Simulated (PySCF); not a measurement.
**NQR parameters of SMILES C(/C)=N/[NH][GeH3], C$_{2}$H$_{8}$GeN$_{2}$**

Geometry:
```tsv
atom	x (Å)	y (Å)	z (Å)
C1	-2.115	-0.417	-0.366
C2	-1.362	0.781	0.123
N3	-0.087	0.887	0.161
N4	0.686	-0.123	-0.260
Ge5	2.512	0.078	-0.140
H6	-3.199	-0.269	-0.277
H7	-1.893	-0.634	-1.427
H8	-1.854	-1.325	0.209
H9	-1.915	1.655	0.483
H10	0.247	-0.980	-0.597
H11	2.944	1.329	-0.921
H12	2.944	0.199	1.332
H13	3.087	-1.202	-0.771
```

Calculated values (PySCF 2.14 with density-fitted X2C routines): field gradients with picture change, PBE0/pcJ-1 (dyall-v2z on Ge), spin–orbit X2C-1e with SNSO screening, no solvent, Gaussian nuclear model, structure from PBE0-D3(BJ)/def2-SVP.

Quadrupole moments (barn): 73Ge -0.196, 14N 0.02044.

Q: Give Vzz, the asymmetry η and eQq/h.

A: 
| nucleus | atoms | Vzz (au) | η | eQq/h (MHz) |
| --- | --- | --- | --- | --- |
| 73Ge | Ge5 | 1.115 | 0.15 | -51.3 |
| 14N | N3 | -1.211 | 0.08 | -5.81 |
| 14N | N4 | -1.118 | 0.47 | -5.37 |

Q: What do the heavy atoms' gradients become without picture change, and without relativity?

A: 
```json
{"atoms": "Ge5", "with picture change": "1.115", "without": "1.149", "non-relativistic": "1.072"}
```

Vzz in au. Without picture change the untransformed operator acts on decoupled orbitals, whose amplitude near the nucleus is too large.

Timing: of two timed runs behind this (PBE0/pcJ-1 Ge:dyall-v2z NMR shielding; inputs of 13 atoms), the shorter needed 30 s of wall time and the longer 79 s, on one thread of AMD EPYC 9R14. The hosts were shared with other jobs.
